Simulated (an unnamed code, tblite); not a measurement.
Cost and result up the ladder for Cr(C6H5OMe)(CO)3 (C₁₀H₈CrO₄) (23 atoms). Total charge 0; singlet. Geometry: PBE-D4/def2-SVP.

```xyz
23

Cr    0.691    0.037    0.791
C    -0.408   -0.010   -1.190
O    -0.932    0.981   -1.939
C    -2.230    1.470   -1.618
C     0.983   -0.272   -1.394
C     1.621   -1.308   -0.662
C     0.895   -2.101    0.271
C    -0.468   -1.785    0.518
C    -1.134   -0.754   -0.211
H    -2.421    2.309   -2.311
H    -2.270    1.844   -0.573
H    -3.011    0.692   -1.768
H     1.535    0.359   -2.102
H     2.697   -1.483   -0.807
H     1.401   -2.880    0.857
H    -1.025   -2.334    1.290
H    -2.183   -0.525    0.010
C     0.349    1.832    0.761
O     0.103    2.975    0.723
C     2.380    0.391    1.392
O     3.464    0.608    1.773
C     0.154   -0.003    2.537
O    -0.192   -0.044    3.653
```

The unnamed code on 4 threads of Arm Neoverse N1 on a shared host; xTB runs through tblite. Times are rough, summed over both states, and most runs start from the orbitals of an earlier one. No level here is sound enough to serve as a yardstick. The other state is a triplet at its own geometry, which has other bonds, so the gap mixes isomer and spin.

The xTB rows come from tblite.

Run but left out: HF/STO-3G (singlet: restricted singlet, unstable in another Hartree–Fock run and untested here); HF/def2-SVP, MP2/def2-SVP (singlet: restricted singlet, unstable towards broken spin symmetry).

xTB has no spin-polarisation term.

```csv
level,functions,wall time,triplet − singlet (eV),remarks
GFN1-xTB,81,–,1.87,–
GFN2-xTB,73,–,1.69,–
PBE-D4/def2-SVP,267,38 s,2.08,restricted SCF unstable in HF (singlet)
PBE0-D4/def2-SVP,267,78 s,1.97,restricted SCF unstable in HF (singlet)
```
